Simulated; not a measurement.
The carbon ion C2+, 4 electrons, occupied as [He] 3s2 (not the ground configuration). All-electron calculation, scalar-relativistic Kohn-Sham, exchange-only r2SCAN, spin-unpolarised, spherical densities, finite nucleus; meta-GGA in the generalised Kohn-Sham scheme; Fermi nuclear charge, rms radius 2.4702 fm. Program: a radial shooting solver on a logarithmic mesh with Libxc functionals.

Normalised radial functions P(r) = r R(r), r in bohr:

```
   r/bohr * 1s, o 3s (the largest magnitude, 1.74, reaches the edge; | marks zero, & curves that meet)
  0.02317                             |o       *
  0.02898                             |o         *
  0.03626                             | o          *
  0.04573                             | o            *
  0.05721                             | o               *
  0.07157                             |  o                *
  0.08955                             |  o                   *
   0.1129                             |  o                     *
   0.1413                             |  o                      *
   0.1768                             |  o                       *
   0.2211                             | o                       *
   0.2766                             | o                     *
   0.3489                             o                   *
   0.4365                           o |              *
   0.5461                          o  |          *
   0.6832                        o    |     *
   0.8616                       o     |  *
    1.078                        o    |*
    1.348                           o *
    1.687                             * o
    2.111                             *     o
    2.662                             *         o
     3.33                             *         o
    4.166                             *      o
    5.212                             *   o
    6.573                             *o
    8.223                             &
    10.29                             &
```

1s: eigenvalue -338.71 eV, 0 radial nodes, <r> = 0.268 bohr, 90 % of the charge inside 0.479 bohr. 3s: eigenvalue -16.967 eV, 2 radial nodes at r = 0.355, 1.55 bohr, <r> = 3.22 bohr, 90 % of the charge inside 4.66 bohr.

Time and hardware: the calculation behind this took 0.11 s on one thread (processor not recorded).
